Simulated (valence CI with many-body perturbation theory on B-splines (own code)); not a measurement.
**Level structure of Cm⁷³⁺**

Computed by configuration interaction combined with many-body perturbation theory (CI+MBPT): five valence electrons over a frozen Dirac-Fock core [Ar], a basis of 7 s, 7 p, 8 d, 6 f, 4 g, 1 h functions for each j, with the one-electron correlation potential Σ1 (screened to all orders), the two-electron term Σ2, the three-electron term Σ3, Breit, model QED; selected single and double excitations, second order for the rest (own B-spline code, finite nucleus).

No measured spectrum was set against this ion. As an estimate, large intervals hold to a few tenths of a per cent, small ones and those within an open d or f shell to about a per cent. The list stops below the first excitations out of the core. Only levels of the ground parity were solved; by the run's estimate the other parity begins above the list, which can be wrong where configurations are misplaced.

Levels 1 to 10 of 10, with energies above the lowest level, (3d3/2^4 3d5/2) J=5/2. "Leading %" is the weight of the configuration and term that name the level; weights of strongly mixed levels are sums over their largest components and can fall short. In the jj column 3d3/2^4 stands for four electrons in 3d with j = 3/2.

| No. | Configuration | Term | J | E (cm⁻¹) | Leading % | g | Second component | Leading jj |
| --- | --- | --- | --- | --- | --- | --- | --- | --- |
| 1 | 3d5 | 2D | 5/2 | 0 | 28 | 1.209 | 22 % 3d5 4P | 3d3/2^4 3d5/2 (100 %) |
| 2 | 3d5 | 6S | 5/2 | 1821200 | 28 | 1.299 | 25 % 3d5 4P | 3d3/2^3 3d5/2^2 (99 %) |
| 3 | 3d5 | 2H | 11/2 | 1936100 | 48 | 1.077 | 27 % 3d5 4G | 3d3/2^3 3d5/2^2 (100 %) |
| 4 | 3d5 | 4G | 7/2 | 1936600 | 29 | 1.153 | 27 % 3d5 2F | 3d3/2^3 3d5/2^2 (100 %) |
| 5 | 3d5 | 4D | 3/2 | 1969800 | 36 | 1.092 | 25 % 3d5 4P | 3d3/2^3 3d5/2^2 (100 %) |
| 6 | 3d5 | 2G | 9/2 | 2014100 | 38 | 1.114 | 23 % 3d5 4F | 3d3/2^3 3d5/2^2 (100 %) |
| 7 | 3d5 | 2D | 5/2 | 2068200 | 42 | 1.110 | 22 % 3d5 2F | 3d3/2^3 3d5/2^2 (99 %) |
| 8 | 3d5 | 2F | 7/2 | 2112000 | 39 | 1.048 | 38 % 3d5 2G | 3d3/2^3 3d5/2^2 (100 %) |
| 9 | 3d5 | 2S | 1/2 | 2138100 | 38 | 1.681 | 31 % 3d5 4P | 3d3/2^3 3d5/2^2 (99 %) |
| 10 | 3d5 | 2D | 3/2 | 2344800 | 68 | 0.804 | 14 % 3d5 4F | 3d3/2^3 3d5/2^2 (99 %) |

The ionisation energy to 3d4 3P_0 of the next ion comes out as 9182.8 eV (NIST: 9180 ± 90 eV (theoretical)). All 10 levels together are meant to be complete up to 2877600 cm⁻¹.

Run time: the calculation behind this took 65 s (wall time) on one thread of Arm Neoverse V2. The host was shared, so the time is rough.
